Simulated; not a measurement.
Input:

Input:
```yaml
crystal:
  periodic: [false, false, false]
  atoms:
    - {symbol: Cu, position_ang: [-0.00000000, -0.00000000, -0.05354870]}
    - {symbol: H, position_ang: [0.00000000, 0.00000000, 1.55291225]}
basis:
  gaussian:
    orbitals: def2-SVPD
total_charge: -1
magnetization: {spin_polarized: true, initial_magnetization: 1}
correlation: {method: ccsd_t, electrons: outside_noble_gas}
output: {forces: true}
```

Q: Predict the final energy.

A: -1639.55841 Eh (CCSD(T)/def2-SVPD). The basis has 42 functions.
